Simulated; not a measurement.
The structure below was handed to an optimiser as a first guess. Ti(OH)4, start shape: trigonal monopyramidal.

```xyz
9

Ti     0.0977     0.0000    -0.4792
O      0.0977     0.0000     1.9117
H     -0.7814     0.0000     2.3216
O      2.4886     0.0000    -0.4792
H      2.8985     0.0000     0.3999
O     -1.0978     2.0706    -0.4792
H     -1.3027     2.4256    -1.3583
O     -1.0978    -2.0706    -0.4792
H     -1.3027    -2.4256    -1.3583
```
Charge 0, spin multiplicity 1.

Method: B3LYP (VWN5)/def2-TZVP, restricted.

After 31 energy evaluations the energy has fallen by 838.6 kJ/mol and the intended bonds are there, in a shape that is tetrahedral. The end point (Cs): first-order saddle, 132i cm⁻¹. The lowest imaginary mode moves mainly H3. The symmetry of the start probably held the run here.
Followed downhill from there, the structure relaxes by a further 0.71 kJ/mol and now the bonds are those of the previous point, in a shape that is tetrahedral (now against before: another conformation, H–O–Ti–O torsions 5/6/9/57/62/110° against 0/25/59/93°). The end point (C1): minimum.

Final geometry:
```xyz
9

Ti    -0.0917     0.0220    -0.0996
O     -0.2022     0.1646     1.7038
H     -0.6983    -0.3281     2.3625
O      1.6694    -0.0312    -0.5252
H      2.4464    -0.0646     0.0393
O     -0.8881     1.4474    -0.8975
H     -0.6826     2.3849    -0.8503
O     -0.9403    -1.4728    -0.6663
H     -0.6126    -2.2823    -1.0670
```

Another start of this set ends 1.53 kJ/mol lower at this level (tetrahedral; that end against this one: another conformation, H–O–Ti–O torsions 12/107° against 5/6/9/57/62/110°; S4). Bonds are judged by distance (1.2 times the sum of covalent radii, 1.32 for bridging hydrogen, 1.5 where pieces are held stiffly; atoms across a flat four-ring of two O, N, S or halogen bridges, and doubly bridged s-block atoms, are not joined).

The first relaxation and Hessian took roughly 14 core-minutes.
